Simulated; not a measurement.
Consider the formal exchange of groups at the Si–Al bond: `[CH3][AlH][SiH2]S` + `CCCC#N` → `CCC[SiH2]S` + `[CH3][AlH][C]#N`.

Isolated molecules relaxed with PBE0-D4/def2-TZVP; ΔE leaves out vibrations. CBS: MP2 limit from def2 TZ/QZ plus the TZ coupled-cluster correction, frozen cores. This one scheme is used for every species. DFT in def2-TZVPP. B3LYP here is the variant with VWN-RPA as its local correlation; programs differ in this. Each species was taken in one conformer, which may not be the lowest.

`[CH3][AlH][SiH2]S`:

Z-matrix (Å, degrees):
```
C
Al 1 1.952
H 1 1.092 2 113.7
H 1 1.095 2 110.5 3 121.7
H 1 1.096 2 110.1 3 -121.2
Si 2 2.462 1 120.8 3 2.6
H 2 1.591 1 120.1 3 -177.6
S 6 2.150 2 107.5 1 179.7
H 6 1.494 2 112.0 1 -59.4
H 6 1.494 2 112.0 1 58.9
H 8 1.344 6 96.5 2 -180.0
```

`CCCC#N`:

```xyz
12

C     0.893    1.280    0.378
C     0.534   -0.043   -0.271
C    -0.880   -0.488    0.104
C    -1.250   -1.754   -0.507
N    -1.521   -2.757   -1.000
H     1.903    1.588    0.104
H     0.851    1.211    1.468
H     0.208    2.073    0.068
H     0.604    0.035   -1.360
H     1.241   -0.820    0.030
H    -0.972   -0.592    1.190
H    -1.612    0.267   -0.203
```

`CCC[SiH2]S`:

Cartesian coordinates in Å:
```
C -0.293 1.851 -1.197
C 0.230 0.534 -0.649
C -0.709 -0.099 0.374
Si -0.126 -1.748 1.037
S 1.769 -1.624 2.033
H -0.438 2.578 -0.393
H 0.398 2.287 -1.922
H -1.257 1.714 -1.695
H 0.396 -0.165 -1.477
H 1.210 0.698 -0.187
H -1.699 -0.260 -0.071
H -0.858 0.579 1.222
H -1.047 -2.262 2.083
H -0.039 -2.734 -0.075
H 2.464 -1.350 0.916
```

`[CH3][AlH][C]#N`:

```xyz
8

C    -0.060   -1.191    0.497
Al   -0.558    0.524   -0.249
C     0.858    1.777   -0.702
N     1.710    2.510   -0.966
H    -0.500   -1.322    1.491
H    -0.445   -2.009   -0.121
H     1.021   -1.311    0.586
H    -2.027    1.021   -0.536
```

| level | ΔE (kJ/mol) | difference from CCSD(T)/CBS |
| --- | --- | --- |
| PBE-D4 | -55.4 | 23.2 |
| r2SCAN-D4 | -69.8 | 8.8 |
| PBE0-D4 | -58.7 | 19.9 |
| B3LYP-D4 | -72.2 | 6.4 |
| ωB97X-V | -72.1 | 6.5 |
| ωB97M-V | -82.3 | -3.7 |
| B2PLYP | -76.0 | 2.6 |
| PBE | -52.4 | 26.2 |
| r2SCAN | -68.8 | 9.8 |
| PBE0 | -56.2 | 22.4 |
| B3LYP | -67.7 | 10.9 |
| HF/def2-TZVPP | -75.2 | 3.4 |
| MP2/def2-TZVPP | -86.2 | -7.6 |
| SCS-MP2/def2-TZVPP | -84.5 | -5.9 |
| CCSD/def2-TZVPP | -76.7 | 1.9 |
| CCSD(T)/def2-TZVPP | -77.3 | 1.3 |
| HF/def2-QZVPP | -75.8 | 2.8 |
| MP2/def2-QZVPP | -87.2 | -8.6 |
| SCS-MP2/def2-QZVPP | -85.4 | -6.8 |
| HF/CBS(def2) | -75.9 | 2.7 |
| MP2/CBS(def2) | -87.5 | -8.9 |
| CCSD/CBS(def2) | -78.0 | 0.6 |
| CCSD(T)/CBS | -78.6 | 0 |

Largest T1 diagnostic among the species: 0.012.

From PBE to PBE0 (25 % exact exchange), in def2-TZVPP and without D4, ΔE moves by −3.7 kJ/mol. The D4 term adds −4.5 kJ/mol with B3LYP and −2.6 kJ/mol with PBE0; it sums over pairs of atoms, weighted by their polarisabilities, and B3LYP, whose exchange is more repulsive, gets the larger term.

CCSD(T)/CBS has its own doubt, a few kJ/mol and more with outer-core shells, so smaller differences from it don't rank the levels.

Wall-clock times of runs on species here (8 to 15 atoms): PBE0-D4/def2-TZVPP single point (4 runs), 2 to 3.2 s each on 2 to 4 threads, plus one NVIDIA H100 GPU for one of the runs; B3LYP-D4/def2-TZVPP single point (4 runs), 3.1 to 4.8 s each on 2 to 4 threads, plus one NVIDIA H100 GPU for one of the runs; wB97X-V/def2-TZVPP single point (4 runs), 3.8 to 8 s each on 2 to 4 threads, plus one NVIDIA H100 GPU for one of the runs; wB97M-V/def2-TZVPP single point (4 runs), 3.5 to 12 s each on 2 to 4 threads, plus one NVIDIA H100 GPU for one of the runs; MP2/def2-QZVPP single point (3 runs), 4.8 to 36 s each on 2 to 4 threads, plus one NVIDIA H100 GPU for one of the runs; PBE0-D4/def2-TZVP vibrational analysis (2 runs), 62 s to 2.4 min each on 2 to 4 threads. They ran on AMD EPYC 7R13 or Arm Neoverse V1. The hosts and some GPUs were shared, so the times are rough. The program was a development build.
